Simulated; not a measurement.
No, configuration [Rn] 5f14 6d1.5 7s0.5 (fractional occupations, a model configuration).

Method: Dirac Kohn-Sham, BLYP, spin-unpolarised, spherical densities, finite nucleus; open shells fill j = l - 1/2 first; Fermi nuclear charge, rms radius 5.9 fm (estimated from 0.836 A^(1/3) + 0.57 fm); computed with a radial shooting solver on a logarithmic mesh with Libxc functionals.

Energy parts (eV):
total: -1000317.84
kinetic: 1306520.40
electron-nucleus: -2658697.86
Hartree: 367772.64
exchange-correlation: -15913.01

Orbitals (lengths in bohr, moments of r in powers of bohr; <r^-3> diverges for s and p1/2):
| orbital | occ. | eigenvalue (eV) | <r^-3> | <r^2> | <r> | <1/r> | small-component weight |
|---|---|---|---|---|---|---|---|
| 1s1/2 | 2 | -149478.8 | - | 0.0001930 | 0.01162 | 149.4 | 1.63e-01 |
| 2s1/2 | 2 | -29077.87 | - | 0.002789 | 0.04784 | 38.79 | 3.92e-02 |
| 2p1/2 | 2 | -28193.11 | - | 0.001866 | 0.03804 | 38.92 | 3.96e-02 |
| 2p3/2 | 4 | -21705.61 | 51770 | 0.003019 | 0.04973 | 25.71 | 3.18e-02 |
| 3s1/2 | 2 | -7568.650 | - | 0.01816 | 0.1253 | 13.91 | 1.37e-02 |
| 3p1/2 | 2 | -7151.524 | - | 0.01609 | 0.1168 | 13.85 | 1.37e-02 |
| 3p3/2 | 4 | -5616.978 | 13450 | 0.02209 | 0.1377 | 10.34 | 1.14e-02 |
| 3d3/2 | 4 | -4960.932 | 2419 | 0.01635 | 0.1180 | 10.24 | 1.13e-02 |
| 3d5/2 | 6 | -4670.821 | 1739 | 0.01792 | 0.1240 | 9.622 | 1.07e-02 |
| 4s1/2 | 2 | -2034.895 | - | 0.08252 | 0.2700 | 5.964 | 5.16e-03 |
| 4p1/2 | 2 | -1838.467 | - | 0.08109 | 0.2666 | 5.863 | 5.07e-03 |
| 4p3/2 | 4 | -1418.208 | 3756 | 0.1064 | 0.3060 | 4.662 | 4.18e-03 |
| 4d3/2 | 4 | -1108.713 | 648.4 | 0.1031 | 0.2991 | 4.491 | 3.96e-03 |
| 4d5/2 | 6 | -1035.008 | 451.6 | 0.1107 | 0.3103 | 4.271 | 3.76e-03 |
| 4f5/2 | 6 | -627.0988 | 118.3 | 0.09901 | 0.2921 | 4.038 | 3.42e-03 |
| 4f7/2 | 8 | -606.3819 | 109.0 | 0.1025 | 0.2974 | 3.956 | 3.34e-03 |
| 5s1/2 | 2 | -469.2282 | - | 0.3339 | 0.5462 | 2.719 | 1.82e-03 |
| 5p1/2 | 2 | -386.7725 | - | 0.3538 | 0.5610 | 2.609 | 1.72e-03 |
| 5p3/2 | 4 | -275.9622 | 982.7 | 0.4654 | 0.6437 | 2.144 | 1.37e-03 |
| 5d3/2 | 4 | -155.4346 | 146.4 | 0.5577 | 0.7005 | 1.924 | 1.15e-03 |
| 5d5/2 | 6 | -139.1789 | 99.67 | 0.6034 | 0.7286 | 1.834 | 1.07e-03 |
| 6s1/2 | 2 | -63.0754 | - | 1.640 | 1.210 | 1.120 | 4.35e-04 |
| 6p1/2 | 2 | -38.4614 | - | 2.062 | 1.351 | 0.9901 | 3.46e-04 |
| 6p3/2 | 4 | -22.0738 | 129.6 | 3.144 | 1.663 | 0.7771 | 2.24e-04 |
| 5f5/2 | 6 | -6.8129 | 14.11 | 1.359 | 1.042 | 1.300 | 5.82e-04 |
| 5f7/2 | 8 | -4.4838 | 12.39 | 1.523 | 1.093 | 1.250 | 5.45e-04 |
| 7s1/2 | 0.5 | -4.4019 | - | 16.19 | 3.760 | 0.3336 | 3.80e-05 |
| 6d3/2 | 1.5 | -0.7367 | 3.372 | 24.73 | 4.267 | 0.3375 | 3.93e-05 |
| 6d5/2 | 0 | -0.4311 | 1.527 | 40.79 | 5.419 | 0.2738 | 2.54e-05 |

The highest occupied level is 6d3/2 at -0.737 eV. The electron density at the nucleus is 1.45e+07 e/bohr^3.

The run behind this took 0.37 s on one thread (processor not recorded).
